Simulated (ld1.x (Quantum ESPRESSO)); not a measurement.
**cobalt (Co): PAW pseudisation with PBE, scalar-relativistic reference atom.**

Co (Z = 27), PAW, made with ld1.x (Quantum ESPRESSO) 7.5 (PBE, scalar-relativistic). Core [Ne], reference 3s2 3p6 3d7.5 4s1.5 4p0. Waves: 3s (bound): rcut 0.88, rcutus 0.96 bohr; 4s (bound): rcut 0.88, rcutus 0.96 bohr; 3p (bound): rcut 0.96, rcutus 1.08 bohr; 4p (bound, empty): rcut 0.96, rcutus 1.08 bohr; 3d (bound): rcut 1.14, rcutus 1.50 bohr; 3d channel at 4.85 Ry: rcut 1.14, rcutus 1.50 bohr. Local part: all-electron potential smoothed inside 1.22 bohr (lloc = -1). Core correction: a·sin(br)/r model core, default radius (ld1.x builds one for every PAW set, though the input has nlcc=.false.). Augmentation charge: BESSEL, radius 0.88 bohr.

What the tests gave:

- Cutoffs needed: 80 Ry and 140 Ry (the cutoffs (Ry, on a coarse ladder) from which the occupation-weighted sum of valence levels, in a spherical-Bessel basis at the reference potential, stays within 10 and 1 mRy of its value at 400 Ry)
- Ghost test: no extra level below or beside the all-electron valence levels (s, p, d, f tested) (spherical-Bessel basis up to 400 Ry, 20 bohr box)
- Largest excitation error: +29 meV (all-electron minus pseudo) for 3s2 3p6 3d5 4s0 4p0, out of 7 test configurations
- Lowest eigenvalue of the overlap operator: 0.39 (s channel)

Generation and tests took about 1.9 s on one core of a shared server CPU.
